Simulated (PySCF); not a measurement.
Correlation energy of Rn(3+) (radon, charge +3)

[Xe] 4f14 5d10 6s2 6p3, high-spin 4S determinant. Calculation: PySCF 2.14, in x2c-TZVPPall (11s7p6d3f, 83 functions); scalar relativity by spin-free X2C-1e. Frozen: [Kr] 4d10 4f14; 23 electrons correlated.

```tsv
level	correlation energy (mhartree)
CCSD	-510.38
(T)	-7.18
CCSD(T)	-517.56
```

Diagnostics: T1 = 0.0023, D1 = 0.0088, largest double amplitude 0.033.

Problem. Is a single reference adequate?

Solution. Yes, within this model without spin-orbit coupling: T1 lies below 0.03 and no double amplitude reaches 0.07.

This basis was not built for core-valence correlation, so the inner-shell part is incomplete.

Spin-orbit coupling is strong in this species, so the high-spin LS determinant is a model state.
